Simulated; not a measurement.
Several starts with the same atoms were relaxed. SiO(CH3)2. Multiplicity 1 throughout.

Calculation: PBE0/def2-TZVP, restricted as run.

```tsv
	start	first stationary point	final structure	point group	ΔE (kcal/mol)
A	T-shaped, trans C/O	first-order saddle (Cs; trigonal planar; against the end: another conformation, C–Si–C–H torsions 0/59/122/180° against 59/180°)	same bonds, trigonal planar	C2v	0.0
B	pyramidal, angles summing to 284°	minimum	same bonds, trigonal planar	C2v	0.0
C	T-shaped, trans C/C	first-order saddle (Cs; trigonal planar; against the end: another conformation, C–Si–C–H torsions 0/59/122/180° against 59/180°)	same bonds, trigonal planar	C2v	0.0
D	trigonal planar	minimum	same bonds, trigonal planar	C2v	0.0
```

A symmetric start tends to keep its symmetry and may stop on a saddle point; such points were followed down their imaginary modes. ΔE is the electronic energy of the final structure above the lowest one found. Bonds are judged by distance (1.2 times the sum of covalent radii, 1.32 for bridging hydrogen, 1.5 where pieces are held stiffly; atoms across a flat four-ring of two O, N, S or halogen bridges, and doubly bridged s-block atoms, are not joined). An optimiser finds the nearest stationary point, so a lower structure may exist.
